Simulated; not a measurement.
## Match the barriers

Saddle point of CH$_{5}$FOSSi, singlet (CH₄OSSi ([OH][C]([SiH3])[S]) + HF → CH₄OSSi ([O][C]([SiH3])[SH]) + HF; bonds formed: H1–F7, S5–H6; bonds broken: H1–O2, H6–F7), PBE0-D4/def2-TZVP structure:

| atom | x (Å) | y (Å) | z (Å) |
| --- | --- | --- | --- |
| H1 | -0.0225 | 1.2505 | -1.6049 |
| O2 | -0.1242 | 0.1449 | -1.2589 |
| C3 | 0.0094 | 0.1003 | -0.0019 |
| Si4 | -0.1117 | -1.6212 | 0.8226 |
| S5 | 0.2884 | 1.4759 | 0.9494 |
| H6 | 0.2546 | 2.3147 | -0.3252 |
| F7 | 0.1281 | 2.4269 | -1.5919 |
| H8 | 0.0330 | -1.4569 | 2.2859 |
| H9 | 0.9797 | -2.4504 | 0.2590 |
| H10 | -1.4350 | -2.1847 | 0.4659 |

Computed with an electronic-structure code (basis: def2-TZVPP, with def2-QZVPP for the basis limit); correlated methods freeze the cores. B3LYP uses VWN-RPA correlation. Extrapolation: Hartree–Fock as exp(−7.88 √X), correlation as X^−2.97. Four methods, as single points on the PBE0-D4 structures, gave these electronic barriers from the start structure: 0.235, 0.423, 0.530, 0.937 eV.

Task: The methods were, in alphabetical order, B3LYP-D4, CCSD(T), HF, PBE-D4. Which gave which? (Judge from chemistry; the calculation decides.)

Result: The calculation gives: PBE-D4 0.235; B3LYP-D4 0.423; CCSD(T) 0.530; HF 0.937 eV. For comparison, CCSD(T) at an estimated basis limit (MP2 extrapolated from triple and quadruple zeta, plus CCSD(T) − MP2 in triple zeta) gives 0.543 eV.

T1 diagnostic: at most 0.019.

Labels in which every atom is bracketed show which atoms are joined, not bond orders.

For scale, one of the runs: CCSD(T)/def2-TZVPP, 247 basis functions, launched by `dft run in.yaml --threads 4 --pin off --events-out ev --progress --plain --max-ram 9574MiB`. Time: 3.4 min of wall clock on 4 CPU threads of an Intel Xeon; the host was shared. Peak host memory: 5.1 GiB.
